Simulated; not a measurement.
Results of a calculation; reference values are marked as such.
Problem. These are the eigenvalues of the occupied orbitals of an atom or ion with whole-number occupations (hartree). Code: a radial shooting solver on a logarithmic mesh with Libxc functionals. Model: scalar-relativistic Kohn-Sham, BLYP, spin-polarised, spherical densities, finite nucleus; Fermi nuclear charge, rms radius of each element as measured or else 0.836 A^(1/3) + 0.57 fm.

| orbital | eigenvalue |
|---|---|
| 1s down | -4731.812 |
| 1s up | -4731.812 |
| 2s up | -901.0566 |
| 2s down | -901.0549 |
| 2p up | -737.7562 |
| 2p down | -737.7546 |
| 3s up | -232.0522 |
| 3s down | -232.0269 |
| 3p up | -187.1630 |
| 3p down | -187.1364 |
| 3d up | -150.6205 |
| 3d down | -150.5992 |
| 4s up | -61.97537 |
| 4s down | -61.95839 |
| 4p up | -47.32819 |
| 4p down | -47.31392 |
| 4d up | -33.43500 |
| 4d down | -33.41905 |
| 4f up | -19.03965 |
| 4f down | -19.01472 |
| 5s up | -15.49085 |
| 5s down | -15.40880 |
| 5p up | -10.85844 |
| 5p down | -10.75408 |
| 5d up | -6.19594 |
| 5d down | -6.07386 |
| 6s up | -3.65705 |
| 6s down | -3.54364 |
| 6p up | -2.45885 |
| 6p down | -2.36701 |
| 5f up | -1.90400 |
| 6d up | -1.34384 |

Which element is it, and in what charge state? The configuration may be excited. Open shells, if any, are filled with parallel spins first.

Solution. Z = 96, curium, charge +4: Cm4+ in [Rn] 5f5 6d1. The list shows which subshells hold electrons but not how many an open one holds; the 1s level, -4731.8 hartree, gives Z - s = 97.3 by -(Z - s)^2/2, which with screening and relativity narrows Z to a few neighbours, and the depths of the outer levels then fix element, charge and occupations together.

The run behind this took 0.26 s of wall time on one thread (processor not recorded).
